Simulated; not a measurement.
Reactions of CH$_{3}$ClFNOSi, SMILES `NC(=O)[SiH](F)Cl`.

Computed with an electronic-structure code on PBE0-D4/def2-TZVP structures; ΔE is electronic, products minus reactants. CCSD(T)/CBS is the MP2 limit (def2-TZVPP, def2-QZVPP) plus CCSD(T) − MP2 in def2-TZVPP, frozen cores. This one scheme is used for every species. DFT in def2-TZVPP. B3LYP here is the variant with VWN-RPA as its local correlation; programs differ in this. def2 core potentials past Kr. For I outer-core shells are correlated without core-valence functions, which leaves a few kJ/mol of doubt a bond. One conformer a species, not always the lowest. Close contacts that the SMILES don't draw, and that count in the energies: S···B 2.13 Å in `BC(C)=S`; O···B 1.68 Å in `BC(N)=O`; S···B 2.11 Å in `BCS[SiH](F)Cl`.

| reaction | PBE-D4 (kJ/mol) | B3LYP-D4 (kJ/mol) | r2SCAN-D4 (kJ/mol) |
| --- | --- | --- | --- |
| `NC(=O)[SiH](F)Cl` + `BC(C)=S` → `CC(=S)[SiH](F)Cl` + `BC(N)=O` | 21 | 14 | 19 |
| `NC(=O)[SiH](F)Cl` + CH₃NH₂ → `CNC(N)=O` + `F[SiH2]Cl` | -27 | -31 | -36 |
| `NC(=O)[SiH](F)Cl` + `BCS` → `BCS[SiH](F)Cl` + `NC=O` | -117 | -98 | -113 |
| `NC(=O)[SiH](F)Cl` + HI → `F[SiH](Cl)I` + `NC=O` | -90 | -89 | -94 |
| `NC(=O)[SiH](F)Cl` + `CO[SiH](O)Cl` → `O[Si@@H](Cl)O[Si@H](F)Cl` + `CC(N)=O` | -203 | -219 | -224 |
| `NC(=O)[SiH](F)Cl` + H₂ → `F[SiH2]Cl` + `NC=O` | -22 | -29 | -26 |
| `NC(=O)[SiH](F)Cl` + `CC(F)C=N` → `C[C@H](F)[Si@H](F)Cl` + `N=CC(N)=O` | -8 | -11 | -10 |
| `NC(=O)[SiH](F)Cl` + H₂ → `NC(=O)[SiH2]Cl` + H–F | 110 | 118 | 123 |
| `NC(=O)[SiH](F)Cl` + NH₃ → `NC(N)=O` + `F[SiH2]Cl` | -11 | -15 | -19 |
| `NC(=O)[SiH](F)Cl` + H₂ → `NC(=O)[SiH2]F` + HCl | 84 | 82 | 89 |

Task: Give the CCSD(T)/CBS values in the same order. (Estimate.)

Result: Computed: 7, -33, -107, -96, -228, -32, -11, 113, -15, 82 kJ/mol.

Largest T1 diagnostic: 0.019, for `BC(C)=S`.

Wall-clock times of runs on species here (2 to 11 atoms): CCSD(T)/def2-QZVPP single point (6 runs), 0.15 to 14 s each on 2 threads, plus one NVIDIA H100 GPU for one of the runs; PBE0-D4/def2-TZVP vibrational analysis (18 runs), 0.15 s to 8 min each on 2 to 4 threads. They ran on various AMD EPYC and Arm Neoverse processors (where recorded). Some hosts and some GPUs were shared, so the times are rough. The program was a development build.
